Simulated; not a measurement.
The numbers below are computed, except where a source is named.
Ionisation ladder of technetium, from Tc I to Tc XXII. Each ion is in the ground configuration listed by NIST, and IE = E(next ion) - E(this ion). Level of theory: Dirac Kohn-Sham, relativistic LDA (MacDonald-Vosko exchange, VWN5 correlation), spin-unpolarised, spherical densities, finite nucleus; open shells fill j = l - 1/2 first; Fermi nuclear charge, rms radius 4.4112 fm (a radial shooting solver on a logarithmic mesh with Libxc functionals).

species,configuration,"IE, Delta-SCF (eV)",-e(HOMO) (eV),HOMO,"IE, NIST (eV)",kind,error (eV)
Tc I,[Kr] 4d5 5s2,8.387,5.229,5s1/2,7.119,exp.,+1.268
Tc II,[Kr] 4d5 5s1,15.142,11.673,5s1/2,15.260,semi-emp.,-0.118
Tc III,[Kr] 4d5,28.726,22.548,4d5/2,29.550,semi-emp.,-0.824
Tc IV,[Kr] 4d4,42.390,35.493,4d3/2,41,theory,+1.390
Tc V,[Kr] 4d3,56.961,49.488,4d3/2,57,theory,-0.039
Tc VI,[Kr] 4d2,72.588,64.609,4d3/2,72,theory,+0.588
Tc VII,[Kr] 4d1,89.158,80.723,4d3/2,88,theory,+1.158
Tc VIII,[Kr],151.19,141.15,4p3/2,150,theory,+1.2
Tc IX,[Ar] 3d10 4s2 4p5,171.64,161.32,4p3/2,169,theory,+2.6
Tc X,[Ar] 3d10 4s2 4p4,192.64,182.05,4p3/2,190,theory,+2.7
Tc XI,[Ar] 3d10 4s2 4p3,214.13,203.30,4p3/2,214,theory,+0.1
Tc XII,[Ar] 3d10 4s2 4p2,240.49,229.26,4p1/2,239,theory,+1.5
Tc XIII,[Ar] 3d10 4s2 4p1,263.18,251.78,4p1/2,262.1,semi-emp.,+1.1
Tc XIV,[Ar] 3d10 4s2,316.47,304.59,4s1/2,311,theory,+5.5
Tc XV,[Ar] 3d10 4s1,339.92,328.32,4s1/2,338.6,semi-emp.,+1.4
Tc XVI,[Ar] 3d10,605.03,577.90,3d5/2,604,theory,+1.0
Tc XVII,[Ar] 3d9,660.39,632.43,3d5/2,655,theory,+5.4
Tc XVIII,[Ar] 3d8,717.42,688.63,3d5/2,713,theory,+4.4
Tc XIX,[Ar] 3d7,776.06,746.47,3d5/2,773,theory,+3.1
Tc XX,[Ar] 3d6,836.31,805.92,3d5/2,829,theory,+7.3
Tc XXI,[Ar] 3d5,898.13,866.96,3d5/2,904,theory,-5.9
Tc XXII,[Ar] 3d4,966.74,934.61,3d3/2,968,theory,-1.3

Reference values: NIST Atomic Spectra Database (exp. = measured, semi-emp. = semi-empirical, theory = theoretical value adopted there). The ionisation energy per charge of the ion left behind rises most, in proportion, at Tc XVI ([Ar] 3d10), from 22.661 to 37.814 eV. Against the entries that are not theoretical the mean signed error is +3.0 % and the largest +17.8 %. Spin polarisation and multiplet splitting are left out, so open shells lie too high by an amount that depends on their filling.

Beside tabulated values, note that spin-unpolarised runs miss the spin-polarisation part of the exchange energy of open shells.

Time and hardware: 23 timed runs behind this took 0.06 to 0.11 s of wall time each (median 0.07 s), on one thread (processor not recorded).
